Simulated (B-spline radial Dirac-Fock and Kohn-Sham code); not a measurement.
Compton profile of Ac⁵⁶⁺

System: Ac⁵⁶⁺, configuration [Ar] 3d10 4s2 4p3.

The computed values come from a radial finite-basis atomic code: the impulse approximation on relativistic Hartree-Fock (Dirac-Fock) wave functions, averaged over the configuration. pz is in atomic units of momentum; subshell profiles are per electron, for a selection of subshells; open shells are spread over both j values by their weights.

| pz | J total | J 2p1/2 | J 2p3/2 | J 3s1/2 | J 4p3/2 |
| --- | --- | --- | --- | --- | --- |
| 0 | 1.157 | 0.0135 | 0.0158 | 0.0594 | 0.0683 |
| 0.55 | 1.153 | 0.0135 | 0.0158 | 0.0591 | 0.0683 |
| 0.77 | 1.149 | 0.0135 | 0.0158 | 0.0588 | 0.0683 |
| 1.1 | 1.140 | 0.0135 | 0.0158 | 0.0582 | 0.0682 |
| 1.5 | 1.125 | 0.0135 | 0.0158 | 0.0571 | 0.0679 |
| 2.1 | 1.096 | 0.0135 | 0.0158 | 0.0550 | 0.0669 |
| 3 | 1.039 | 0.0135 | 0.0158 | 0.0509 | 0.0634 |
| 4.2 | 0.9487 | 0.0135 | 0.0158 | 0.0438 | 0.0539 |
| 5.9 | 0.8184 | 0.0134 | 0.0157 | 0.0328 | 0.0346 |
| 8.2 | 0.6781 | 0.0134 | 0.0156 | 0.0194 | 0.0140 |
| 12 | 0.5110 | 0.0130 | 0.0150 | 0.00741 | 0.00733 |
| 16 | 0.3594 | 0.0123 | 0.0138 | 0.00486 | 0.00565 |
| 23 | 0.1883 | 0.0103 | 0.0107 | 0.00423 | 0.00109 |
| 32 | 0.09183 | 0.00709 | 0.00646 | 0.00164 | 0.000542 |
| 45 | 0.03883 | 0.00351 | 0.00260 | 0.000252 | 0.000347 |
| 63 | 0.01555 | 0.00123 | 0.000691 | 0.000152 | 9.87e-05 |

J(0) = 1.157. The 4s1/2 subshell gives the largest part, 17 %.

Mean momentum ⟨p⟩ by subshell (a.u.): 1s1/2 105, 2s1/2 37.3, 2p1/2 48.5, 2p3/2 39.8, 3s1/2 19.0, 3p1/2 22.6, 3p3/2 20.1, 3d3/2 24.0, 3d5/2 23.2, 4s1/2 11.8, 4p1/2 13.3, 4p3/2 12.3.
